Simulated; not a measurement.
Consider the cleavage of the Si–B bond: `B[SiH2]B(C)[SiH3]` + `CCO` → `B[SiH2]OCC` + `CB[SiH3]`.

Gas-phase electronic energies from the program, PBE0-D4/def2-TZVP geometries. CBS: MP2 limit from def2 TZ/QZ plus the TZ coupled-cluster correction, frozen cores. DFT in def2-TZVPP. B3LYP here is the variant with VWN-RPA as its local correlation; programs differ in this. Each species was taken in one conformer, which may not be the lowest.

| level | ΔE (kcal/mol) | difference from CCSD(T)/CBS |
| --- | --- | --- |
| PBE-D4 | -14.6 | 6.1 |
| PBE0-D4 | -17.0 | 3.7 |
| B2PLYP | -22.6 | -1.9 |
| B3LYP | -22.3 | -1.6 |
| HF/def2-TZVPP | -29.2 | -8.5 |
| MP2/def2-TZVPP | -22.1 | -1.4 |
| SCS-MP2/def2-TZVPP | -23.8 | -3.1 |
| CCSD(T)/def2-TZVPP | -20.7 | 0.0 |
| HF/def2-QZVPP | -29.6 | -8.9 |
| HF/CBS(def2) | -29.7 | -9.0 |
| CCSD(T)/CBS | -20.7 | 0 |

Largest T1 diagnostic among the species: 0.015.

In def2-TZVPP, CCSD(T) changes the Hartree–Fock value by +8.5 kcal/mol (the triples alone add +1.4 kcal/mol) and MP2 changes it by +7.1 kcal/mol. The D4 term adds +1.3 kcal/mol with B3LYP and +0.8 kcal/mol with PBE0; it sums over pairs of atoms, weighted by their polarisabilities, and B3LYP, whose exchange is more repulsive, gets the larger term. From PBE to PBE0 (25 % exact exchange), in def2-TZVPP and without D4, ΔE moves by −2.3 kcal/mol.

CCSD(T)/CBS has its own doubt, a few kJ/mol and more with outer-core shells, so smaller differences from it don't rank the levels.

Wall times of runs on species here (9 to 15 atoms): PBE-D4/def2-TZVPP single point (4 runs), 1.6 to 3.4 s each; PBE0-D4/def2-TZVP relaxation (4 runs), 14 to 59 s each; MP2/def2-QZVPP single point (4 runs), 15 to 35 s each; CCSD(T)/def2-TZVPP single point (4 runs), 30 s to 5.1 min each. They ran on 2 to 4 threads of AMD EPYC 9R45 (where recorded). Some hosts were shared, and the program was a development build.
